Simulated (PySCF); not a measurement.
PySCF input for C4H11NSi, SMILES CC/N=C(\C)[SiH3], PBE/def2-TZVP. Coordinates come from a r2SCAN-D4/def2-SVP optimisation. The structure was generated by enumeration; whether it is a known compound was not checked. One conformer was computed; it need not be the lowest.

```python
import numpy as np
from pyscf import gto, scf, dft, lo
from pyscf.data import radii
from pyscf.prop.polarizability import rks as pol

mol = gto.M(
    atom='''
    C    -3.05665685   -0.05938120   -0.22810330
    C    -1.72715072    0.66761836   -0.11888766
    N    -0.62327741   -0.27752631   -0.05596584
    C     0.57742187    0.16452902    0.04683928
    C     0.94834796    1.63051385    0.10965304
    Si    1.94969073   -1.14558267    0.12148764
    H    -3.89722978    0.65016702   -0.27631639
    H    -3.07713325   -0.68835730   -1.13119972
    H    -3.20523411   -0.71969344    0.63996828
    H    -1.59135185    1.35269268   -0.98117004
    H    -1.71945728    1.32292106    0.77657127
    H     0.46225166    2.11919155    0.97246840
    H     2.03386372    1.78588058    0.19548947
    H     0.59556175    2.16109652   -0.79230406
    H     1.37591311   -2.51591536    0.04685420
    H     2.72820918   -0.98056710    1.39093366
    H     2.91010504   -0.92625457   -1.00736949
    ''',
    basis='def2-TZVP',
    charge=0,
    spin=0,
    max_memory=1600,
    verbose=4,
)
mf = dft.RKS(mol, xc='pbe').density_fit(auxbasis='def2-universal-jkfit')
mf.grids.level = 3
mf.conv_tol = 1e-10
mf.max_cycle = 100
mf.kernel()
mf.analyze()

# [left out here: the lines that compute and print the populations, bond orders and multipoles]
```

Program output:

```
PySCF version 2.14.0

[INPUT] verbose = 4
[INPUT] num. atoms = 17
[INPUT] num. electrons = 56
[INPUT] charge = 0
[INPUT] spin (= nelec alpha-beta = 2S) = 0
[INPUT] symmetry False subgroup None
[INPUT] Mole.unit = angstrom
[INPUT] Symbol           X                Y                Z      unit          X                Y                Z       unit  Magmom
[INPUT]  1 C     -3.056656850000  -0.059381200000  -0.228103300000 AA   -5.776244303276  -0.112214204948  -0.431052765110 Bohr   0.0
[INPUT]  2 C     -1.727150720000   0.667618360000  -0.118887660000 AA   -3.263841836645   1.261615856131  -0.224665116990 Bohr   0.0
[INPUT]  3 N     -0.623277410000  -0.277526310000  -0.055965840000 AA   -1.177823604528  -0.524448718261  -0.105760109931 Bohr   0.0
[INPUT]  4 C      0.577421870000   0.164529020000   0.046839280000 AA    1.091169192634   0.310914787343   0.088513411072 Bohr   0.0
[INPUT]  5 C      0.948347960000   1.630513850000   0.109653040000 AA    1.792117915190   3.081224618810   0.207214214326 Bohr   0.0
[INPUT]  6 Si     1.949690730000  -1.145582670000   0.121487640000 AA    3.684381507303  -2.164837499348   0.229578367120 Bohr   0.0
[INPUT]  7 H     -3.897229780000   0.650167020000  -0.276316390000 AA   -7.364696928699   1.228637603025  -0.522162300829 Bohr   0.0
[INPUT]  8 H     -3.077133250000  -0.688357300000  -1.131199720000 AA   -5.814939091293  -1.300806772845  -2.137657662985 Bohr   0.0
[INPUT]  9 H     -3.205234110000  -0.719693440000   0.639968280000 AA   -6.057014633014  -1.360023495246   1.209364777609 Bohr   0.0
[INPUT] 10 H     -1.591351850000   1.352692680000  -0.981170040000 AA   -3.007219164320   2.556218695904  -1.854142657229 Bohr   0.0
[INPUT] 11 H     -1.719457280000   1.322921060000   0.776571270000 AA   -3.249303342090   2.499958487819   1.467507016506 Bohr   0.0
[INPUT] 12 H      0.462251660000   2.119191550000   0.972468400000 AA    0.873529038026   4.004691634993   1.837698940794 Bohr   0.0
[...]
pop of  0 C 4f-3          0.00067
pop of  0 C 4f-2          0.00006
pop of  0 C 4f-1          0.00123
pop of  0 C 4f+0          0.00001
pop of  0 C 4f+1          0.00003
pop of  0 C 4f+2          0.00006
pop of  0 C 4f+3          0.00011
pop of  1 C 1s            1.99986
pop of  1 C 2s            1.00603
pop of  1 C 3s            0.00319
pop of  1 C 4s            0.00126
pop of  1 C 5s            0.00012
pop of  1 C 2px           0.95775
pop of  1 C 2py           1.00374
pop of  1 C 2pz           1.11651
pop of  1 C 3px           0.00292
pop of  1 C 3py           0.00335
pop of  1 C 3pz           0.00244
pop of  1 C 4px           0.00072
pop of  1 C 4py           0.00051
pop of  1 C 4pz           0.00026
pop of  1 C 3dxy          0.00151
pop of  1 C 3dyz          0.00129
pop of  1 C 3dz^2         0.00089
pop of  1 C 3dxz          0.00119
pop of  1 C 3dx2-y2       0.00176
pop of  1 C 4dxy          0.00024
pop of  1 C 4dyz          0.00019
pop of  1 C 4dz^2         0.00014
pop of  1 C 4dxz          0.00009
pop of  1 C 4dx2-y2       0.00032
pop of  1 C 4f-3          0.00051
pop of  1 C 4f-2          0.00004
pop of  1 C 4f-1          0.00110
pop of  1 C 4f+0          0.00004
pop of  1 C 4f+1          0.00007
pop of  1 C 4f+2          0.00005
pop of  1 C 4f+3          0.00011
pop of  2 N 1s            1.99989
pop of  2 N 2s            1.41840
pop of  2 N 3s            0.01028
pop of  2 N 4s            0.00028
pop of  2 N 5s            0.00006
pop of  2 N 2px           1.12732
pop of  2 N 2py           1.54341
pop of  2 N 2pz           1.10995
pop of  2 N 3px           0.00365
pop of  2 N 3py           0.00995
pop of  2 N 3pz           0.00292
pop of  2 N 4px           0.00047
pop of  2 N 4py           0.00065
pop of  2 N 4pz           0.00032
pop of  2 N 3dxy          0.00289
pop of  2 N 3dyz          0.00144
pop of  2 N 3dz^2         0.00283
pop of  2 N 3dxz          0.00073
pop of  2 N 3dx2-y2       0.00166
pop of  2 N 4dxy          0.00017
pop of  2 N 4dyz          0.00003
pop of  2 N 4dz^2         0.00024
pop of  2 N 4dxz          0.00009
pop of  2 N 4dx2-y2       0.00006
pop of  2 N 4f-3          0.00051
pop of  2 N 4f-2          0.00002
pop of  2 N 4f-1          0.00011
pop of  2 N 4f+0          0.00009
pop of  2 N 4f+1          0.00021
pop of  2 N 4f+2          0.00007
pop of  2 N 4f+3          0.00025
pop of  3 C 1s            1.99986
pop of  3 C 2s            1.03346
pop of  3 C 3s            0.00359
pop of  3 C 4s            0.00234
pop of  3 C 5s            0.00030
pop of  3 C 2px           1.03340
pop of  3 C 2py           1.04231
pop of  3 C 2pz           0.91414
pop of  3 C 3px           0.00547
pop of  3 C 3py           0.00410
pop of  3 C 3pz           0.00280
pop of  3 C 4px           0.00120
pop of  3 C 4py           0.00105
pop of  3 C 4pz           0.00029
pop of  3 C 3dxy          0.00310
pop of  3 C 3dyz          0.00067
pop of  3 C 3dz^2         0.00176
pop of  3 C 3dxz          0.00113
pop of  3 C 3dx2-y2       0.00160
pop of  3 C 4dxy          0.00062
pop of  3 C 4dyz          0.00017
pop of  3 C 4dz^2         0.00022
pop of  3 C 4dxz          0.00010
pop of  3 C 4dx2-y2       0.00037
pop of  3 C 4f-3          0.00064
pop of  3 C 4f-2          0.00003
pop of  3 C 4f-1          0.00041
pop of  3 C 4f+0          0.00036
pop of  3 C 4f+1          0.00059
pop of  3 C 4f+2          0.00004
pop of  3 C 4f+3          0.00039
pop of  4 C 1s            1.99985
pop of  4 C 2s            1.03870
pop of  4 C 3s            0.00215
pop of  4 C 4s            0.00084
pop of  4 C 5s            0.00003
pop of  4 C 2px           1.13154
pop of  4 C 2py           1.06060
pop of  4 C 2pz           1.13041
pop of  4 C 3px           0.00178
pop of  4 C 3py           0.00318
pop of  4 C 3pz           0.00152
pop of  4 C 4px           0.00039
pop of  4 C 4py           0.00073
pop of  4 C 4pz           0.00008
pop of  4 C 3dxy          0.00049
pop of  4 C 3dyz          0.00049
pop of  4 C 3dz^2         0.00089
pop of  4 C 3dxz          0.00081
pop of  4 C 3dx2-y2       0.00108
pop of  4 C 4dxy          0.00027
pop of  4 C 4dyz          0.00019
pop of  4 C 4dz^2         0.00016
pop of  4 C 4dxz          0.00010
pop of  4 C 4dx2-y2       0.00023
pop of  4 C 4f-3          0.00026
pop of  4 C 4f-2          0.00002
pop of  4 C 4f-1          0.00062
pop of  4 C 4f+0          0.00003
pop of  4 C 4f+1          0.00055
pop of  4 C 4f+2          0.00006
pop of  4 C 4f+3          0.00046
pop of  5 Si 1s           1.99998
pop of  5 Si 2s           1.99955
pop of  5 Si 3s           1.10097
pop of  5 Si 4s           0.00426
pop of  5 Si 5s           0.00026
pop of  5 Si 2px          1.99978
pop of  5 Si 2py          1.99978
pop of  5 Si 2pz          1.99978
pop of  5 Si 3px          0.77263
pop of  5 Si 3py          0.80191
pop of  5 Si 3pz          0.85024
pop of  5 Si 4px          0.01036
pop of  5 Si 4py          0.00710
pop of  5 Si 4pz          0.00814
pop of  5 Si 5px          0.00072
pop of  5 Si 5py          0.00082
pop of  5 Si 5pz          0.00040
pop of  5 Si 6px          0.00009
pop of  5 Si 6py          0.00009
pop of  5 Si 6pz          0.00007
pop of  5 Si 3dxy         0.00598
pop of  5 Si 3dyz         0.00173
pop of  5 Si 3dz^2        0.00432
pop of  5 Si 3dxz         0.00814
pop of  5 Si 3dx2-y2      0.00386
pop of  5 Si 4dxy         0.00125
pop of  5 Si 4dyz         0.00011
pop of  5 Si 4dz^2        0.00148
pop of  5 Si 4dxz         0.00195
pop of  5 Si 4dx2-y2      0.00210
pop of  5 Si 4f-3         0.00036
pop of  5 Si 4f-2         0.00006
pop of  5 Si 4f-1         0.00012
pop of  5 Si 4f+0         0.00007
pop of  5 Si 4f+1         0.00098
pop of  5 Si 4f+2         0.00026
pop of  5 Si 4f+3         0.00070
pop of  6 H 1s            0.88159
pop of  6 H 2s            0.00359
pop of  6 H 3s            0.00224
pop of  6 H 2px           0.00046
pop of  6 H 2py           0.00024
pop of  6 H 2pz           0.00006
pop of  7 H 1s            0.87376
pop of  7 H 2s            0.00449
pop of  7 H 3s            0.00242
pop of  7 H 2px           0.00005
pop of  7 H 2py           0.00026
pop of  7 H 2pz           0.00036
pop of  8 H 1s            0.87381
pop of  8 H 2s            0.00448
pop of  8 H 3s            0.00242
pop of  8 H 2px           0.00006
pop of  8 H 2py           0.00027
pop of  8 H 2pz           0.00033
pop of  9 H 1s            0.88910
pop of  9 H 2s            0.00412
pop of  9 H 3s            0.00244
pop of  9 H 2px           0.00025
pop of  9 H 2py           0.00033
pop of  9 H 2pz           0.00046
pop of  10 H 1s           0.88960
pop of  10 H 2s           0.00411
pop of  10 H 3s           0.00243
pop of  10 H 2px          0.00024
pop of  10 H 2py          0.00031
pop of  10 H 2pz          0.00049
pop of  11 H 1s           0.85973
pop of  11 H 2s           0.00355
pop of  11 H 3s           0.00248
pop of  11 H 2px          0.00015
pop of  11 H 2py          0.00026
pop of  11 H 2pz          0.00036
pop of  12 H 1s           0.86984
pop of  12 H 2s           0.00379
pop of  12 H 3s           0.00238
pop of  12 H 2px          0.00056
pop of  12 H 2py          0.00012
pop of  12 H 2pz          0.00006
pop of  13 H 1s           0.85977
pop of  13 H 2s           0.00355
pop of  13 H 3s           0.00248
pop of  13 H 2px          0.00011
pop of  13 H 2py          0.00028
pop of  13 H 2pz          0.00038
pop of  14 H 1s           1.05544
pop of  14 H 2s           0.00422
pop of  14 H 3s           0.00039
pop of  14 H 2px          0.00065
pop of  14 H 2py          0.00265
pop of  14 H 2pz          0.00002
pop of  15 H 1s           1.07509
pop of  15 H 2s           0.00310
pop of  15 H 3s           0.00068
pop of  15 H 2px          0.00084
pop of  15 H 2py          0.00008
pop of  15 H 2pz          0.00234
pop of  16 H 1s           1.07507
pop of  16 H 2s           0.00310
pop of  16 H 3s           0.00068
pop of  16 H 2px          0.00128
pop of  16 H 2py          0.00011
pop of  16 H 2pz          0.00188
 [note: PySCF takes these on meta-Lowdin orbitals]
 ** Mulliken atomic charges  **
charge of    0C =     -0.34525
charge of    1C =     -0.10818
charge of    2N =     -0.23894
charge of    3C =     -0.05650
charge of    4C =     -0.37851
charge of    5Si =      0.40961
charge of    6H =      0.11182
charge of    7H =      0.11867
charge of    8H =      0.11862
charge of    9H =      0.10330
charge of   10H =      0.10281
charge of   11H =      0.13348
charge of   12H =      0.12326
charge of   13H =      0.13344
charge of   14H =     -0.06337
charge of   15H =     -0.08213
charge of   16H =     -0.08211
Dipole moment(X, Y, Z, Debye): -0.02211,  2.02525,  0.04461
Mulliken charges [-0.2975 -0.1184 -0.1662 -0.008  -0.3843  0.131   0.1041  0.109   0.1089
  0.096   0.0952  0.1322  0.1349  0.132  -0.0108 -0.0291 -0.0292] spin [0. 0. 0. 0. 0. 0. 0. 0. 0. 0. 0. 0. 0. 0. 0. 0. 0.]
lowdin charges [-0.3235 -0.3359  0.1236 -0.393  -0.3029  0.2783  0.12    0.1234  0.1234
  0.1324  0.1322  0.1377  0.1307  0.1376 -0.0235 -0.0302 -0.0302] spin [0. 0. 0. 0. 0. 0. 0. 0. 0. 0. 0. 0. 0. 0. 0. 0. 0.]
meta_lowdin charges [-0.3453 -0.1082 -0.2389 -0.0565 -0.3785  0.4096  0.1118  0.1187  0.1186
  0.1033  0.1028  0.1335  0.1233  0.1334 -0.0634 -0.0821 -0.0821] spin [0. 0. 0. 0. 0. 0. 0. 0. 0. 0. 0. 0. 0. 0. 0. 0. 0.]
IAO charges [-0.4282 -0.156  -0.2689 -0.0875 -0.4667  0.5465  0.1402  0.1488  0.1487
  0.1302  0.1297  0.1617  0.1524  0.1617 -0.0896 -0.1115 -0.1115] spin [0. 0. 0. 0. 0. 0. 0. 0. 0. 0. 0. 0. 0. 0. 0. 0. 0.]
bond order C1-C2: Mayer 1.036, Wiberg (Lowdin) 1.320
bond order C1-N3: Mayer -0.055, Wiberg (Lowdin) 0.145
bond order C2-N3: Mayer 0.960, Wiberg (Lowdin) 1.316
bond order C2-C4: Mayer 0.039, Wiberg (Lowdin) 0.270
bond order N3-C4: Mayer 1.947, Wiberg (Lowdin) 2.189
bond order N3-C5: Mayer 0.002, Wiberg (Lowdin) 0.189
bond order C4-C5: Mayer 0.956, Wiberg (Lowdin) 1.278
bond order N3-Si6: Mayer 0.063, Wiberg (Lowdin) 0.240
bond order C4-Si6: Mayer 0.974, Wiberg (Lowdin) 1.081
bond order C5-Si6: Mayer 0.007, Wiberg (Lowdin) 0.145
bond order C1-H7: Mayer 0.962, Wiberg (Lowdin) 0.904
bond order C1-H8: Mayer 0.964, Wiberg (Lowdin) 0.903
bond order C1-H9: Mayer 0.964, Wiberg (Lowdin) 0.903
bond order C2-H10: Mayer 0.930, Wiberg (Lowdin) 0.841
bond order C2-H11: Mayer 0.930, Wiberg (Lowdin) 0.841
bond order C5-H12: Mayer 0.942, Wiberg (Lowdin) 0.878
bond order C5-H13: Mayer 0.956, Wiberg (Lowdin) 0.891
bond order C5-H14: Mayer 0.942, Wiberg (Lowdin) 0.878
bond order Si6-H15: Mayer 0.959, Wiberg (Lowdin) 0.952
bond order Si6-H16: Mayer 0.933, Wiberg (Lowdin) 0.944
bond order Si6-H17: Mayer 0.933, Wiberg (Lowdin) 0.944
dipole / D [-0.0221  2.0252  0.0446] traceless quadrupole (Buckingham) / D A [[-0.2093 -0.6956 -0.0247]
 [-0.6956  0.1802 -0.0559]
 [-0.0247 -0.0559  0.029 ]]
ESP charges [-0.608   0.5692 -0.6744  0.7096 -0.8839 -0.0709  0.1193  0.1594  0.1601
 -0.0433 -0.0468  0.2141  0.2266  0.2114  0.0016 -0.0226 -0.0215]
Isotropic polarizability 90.2696907682
Polarizability anisotropy 38.481499722
 [note: both in bohr^3; this anisotropy is taken from the diagonal elements only, and as the off-diagonal ones are not zero in this frame, it lies below the rotation-invariant value]
```

The run converged.

Cost: very roughly 2.6 core-minutes.
